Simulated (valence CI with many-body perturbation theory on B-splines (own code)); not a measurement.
## Ds⁷⁸⁺ in brief

Calculated by configuration interaction combined with many-body perturbation theory (CI+MBPT): four valence electrons over a frozen Dirac-Fock core [Ar] 3d10, radial functions for each j: 11 s, 11 p, 10 d, 8 f, 5 g, 2 h, with the one-electron correlation potential Σ1 (screened to all orders), the two-electron term Σ2, the three-electron term Σ3, Breit, model QED; selected single and double excitations, second order for the rest, scaled by the run's own slope (own B-spline code, finite nucleus).

The last digits are not significant, and no measured levels were compared; by estimate large intervals hold to a few tenths of a per cent, small ones and those within an open d or f shell to about a per cent. Among the levels kept, up to 590 cm⁻¹ of a level comes from second order outside the variational space, and about a tenth of that is noise between levels of different J, which matters for small intervals.

Levels are named by their leading jj configuration (3d3/2^4 stands for four electrons in 3d with j = 3/2), which in mixed levels can hold well under half, so a name can repeat and another be missing.

Rates and lifetimes use the calculated energies. Strong lines usually hold to 10 to 20 %, long lifetimes can be off by a factor of two.

Q: What is the ground level?

A: (4s^2 4p1/2^2) J=0, composition 67 % 4s2 4p2 3P + 33 % 4s2 4p2 1S.

Q: Name the longest-lived excited levels whose lifetime is computed, and their main decay.

A: (4s^2 4p1/2 4p3/2) J=2 at 856.8 eV lives 1.20 ns, mostly by E2 to (4s^2 4p1/2^2) J=0; (4s^2 4p1/2 4p3/2) J=1 at 850.0 eV lives 302 ps, mostly by M1 to (4s^2 4p1/2^2) J=0.

Q: How well does LS coupling describe the low levels?

A: Among the lowest 20 levels the leading LS term, summed over configurations, holds 54 % on average. For single configurations the figures are 53 % in LS and 99 % in jj coupling. Terms mix most in the J = 2 level at 1527.1 eV, where the leading one holds 26 %.

Q: Where does the other parity begin?

A: At (4s 4p1/2^2 4p3/2) J=2, 1054.6 eV.

Q: Among levels below 2878.2 eV, which E1 lines absorb most strongly from the ground level?

A: to (4s^2 4p1/2 4d3/2) J=1 at 1.058 nm, f = 2.44; to (4s 4p1/2^2 4p3/2) J=1 at 1.150 nm, f = 0.884; to (4s^2 4p1/2 5s) J=1 at 0.4411 nm, f = 0.122.

Q: What is the ionisation energy?

A: 7237.3 eV; NIST lists 7230 ± 120 eV (theoretical).

Cost: the run behind this took 2.2 min (wall time) on one thread of Arm Neoverse V2. The host was shared with other jobs.
